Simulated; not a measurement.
Input (B3LYP/def2-TZVPD):

Input:
```yaml
crystal:
  periodic: [false, false, false]
  atoms:
    - {symbol: La, position_ang: [1.00962381, 0.08757299, -0.02854715]}
    - {symbol: I, position_ang: [-0.75828555, 1.91921352, -1.56982251]}
    - {symbol: I, position_ang: [-0.32753628, -2.01339579, 1.60052416]}
basis:
  gaussian:
    orbitals: def2-TZVPD
hamiltonian:
  xc: {name: B3LYP}
total_charge: 1
```

End of the output:

```
integrals: 0.09 GiB planned
1255 factors; their error is unknown
mean field: 0.76 GiB planned
mean field evaluation 1: about -17059.2683 eV, gradient 3.6e1 eV
mean field evaluation 2: about -16900.7142 eV, gradient 2.2e2 eV
mean field evaluation 4: about -17063.5647 eV, gradient 1.1e1 eV
mean field evaluation 8: about -17063.9896 eV, gradient 4.1e-2 eV
mean field evaluation 16: about -17064.3798 eV, gradient 2.1e-5 eV
mean field -17064.37979575 eV, -627.1043908416 hartree, gradient 2.1e-5 eV, S^2 0.000000; 0 other end points of the search recorded, 0 dependent functions left out
reference -17064.38003822 eV, -627.1043997523 hartree; 30, 30 occupied and 131, 131 virtual orbitals, 1255 factors
Total energy: -17064.38003822 eV, -627.1043997523 hartree
```

This state (charge 1, singlet) is run at the relaxed geometry of the species with charge 0 and multiplicity 2.
